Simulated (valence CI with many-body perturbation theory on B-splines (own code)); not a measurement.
Values are calculated unless marked as measured or tabulated.
**Db¹⁰⁰⁺: what each term of the Hamiltonian does**

Method: valence CI with perturbative core correlation (CI+MBPT): three valence electrons over a frozen Dirac-Fock core [He], radial functions for each j: 11 s, 11 p, 9 d, 7 f, 5 g, 2 h, 1 i, with the one-electron correlation potential Σ1 (screened to all orders), the two-electron term Σ2, the three-electron term Σ3, Breit, model QED; selected single and double excitations, second order for the rest (own B-spline code, finite nucleus).

No measured spectrum was set against this ion. As an estimate, large intervals hold to a few tenths of a per cent, small ones and those within an open d or f shell to about a per cent.

Each rung adds one term. CI alone is the Dirac-Coulomb CI over the frozen core; QED comes last and gives the full result, which names the levels. Energies are above (2s^2 2p1/2) J=1/2 on the same rung, in eV.

Levels are named by their leading jj configuration (3d3/2^4 stands for four electrons in 3d with j = 3/2), which in mixed levels can hold well under half, so a name can repeat and another be missing. Letters in brackets count levels of one name in rising energy.

```tsv
Level	CI alone
(2s 2p1/2^2) J=1/2	490
(2s^2 2p3/2) J=3/2	8118
(2s 2p1/2 2p3/2) J=3/2 [a]	8460
(2s 2p1/2 2p3/2) J=5/2	8536
(2s 2p1/2 2p3/2) J=3/2 [b]	8649
(2s 2p1/2 2p3/2) J=1/2	8637
(2p1/2^2 2p3/2) J=3/2	9137
(2s 2p3/2^2) J=5/2	16622
(2s 2p3/2^2) J=1/2	16772
(2s 2p3/2^2) J=3/2	16793
(2p1/2 2p3/2^2) J=3/2	17173
(2p1/2 2p3/2^2) J=5/2	17218
(2p1/2 2p3/2^2) J=1/2	17283
(2p3/2^3) J=3/2	25378
(2s^2 3s) J=1/2	25784
(2s^2 3p1/2) J=1/2	25938
```

(1) What do these energies become with core correlation, Breit and QED?

(2) How does the ionisation energy move along the ladder, and which term matters most?

Results:

(1) (2s 2p1/2^2) J=1/2 503 (+13.3); (2s^2 2p3/2) J=3/2 8024 (-94.0); (2s 2p1/2 2p3/2) J=3/2 [a] 8368 (-91.7); (2s 2p1/2 2p3/2) J=5/2 8407 (-129.0); (2s 2p1/2 2p3/2) J=3/2 [b] 8542 (-107.2); (2s 2p1/2 2p3/2) J=1/2 8546 (-91.3); (2p1/2^2 2p3/2) J=3/2 9050 (-87.2); (2s 2p3/2^2) J=5/2 16417 (-205.3); (2s 2p3/2^2) J=1/2 16602 (-170.6); (2s 2p3/2^2) J=3/2 16604 (-189.1); (2p1/2 2p3/2^2) J=3/2 16983 (-190.0); (2p1/2 2p3/2^2) J=5/2 16997 (-220.7); (2p1/2 2p3/2^2) J=1/2 17102 (-180.1); (2p3/2^3) J=3/2 25098 (-280.4); (2s^2 3s) J=1/2 25683 (-100.7); (2s^2 3p1/2) J=1/2 25836 (-102.4).

(2) CI alone 44655, + Σ1 44656, + Σ2 44656, + Σ3 44656, + Breit 44530, + QED 44514 eV. The largest step is Breit, -126 eV. NIST lists 44500 ± 500 eV (theoretical).

Time and hardware: the calculation behind this took 1.7 min of wall time on one thread of Arm Neoverse V1. The host was shared, so the time is rough.
